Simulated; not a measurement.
Valence configurations of neutral rutherfordium (all share [Rn]). Calculated with a radial shooting solver on a logarithmic mesh with Libxc functionals: scalar-relativistic Kohn-Sham, PBE, spin-polarised, spherical densities, point nucleus; open shells are filled with parallel spins first (spin-orbit coupling, left out, can overturn this in heavy ions). Energies are relative to 5f14 6d2 7s2; eigenvalues in eV for spin up.

valence               E (eV)  moment (Bohr magnetons)    e(5f)   e(6d)   e(7p)    e(7s)
5f14 6d2 7s2           0.000                        2  -17.383  -2.484       -   -6.228
5f14 6d1 7s2 7p1       1.560                        2  -20.291  -4.307  -2.303   -7.700
5f14 7s2 7p2           4.023                        2  -23.357       -  -3.195   -9.080
5f14 6d2 7s1.5 7p0.5   1.889                        3  -18.255  -3.295  -1.867   -6.986
5f13 6d3 7s1.5 7p0.5  18.454                        5  -23.596  -4.398  -1.916   -7.521
5f14 7s1 7p3           8.952                        4  -24.886       -  -3.914  -10.259
5f14 6d3 7s1           2.336                        4  -16.446  -2.366       -   -6.289
5f14 6d4               6.275                        4  -15.873  -2.153       -        -
5f13 6d3 7s2          16.551                        4  -22.714  -3.556       -   -6.753
5f13.5 6d3 7s1.5       8.879                        4  -19.501  -2.912       -   -6.512

NIST lists [Rn] 5f14 6d2 7s2 as the ground configuration; this level of theory agrees among the configurations tried. The energies are those of spherical high-spin densities, not of single terms.

Time and hardware: 10 timed runs behind this took 0.39 to 0.43 s of wall time each (median 0.41 s), on one thread (processor not recorded).
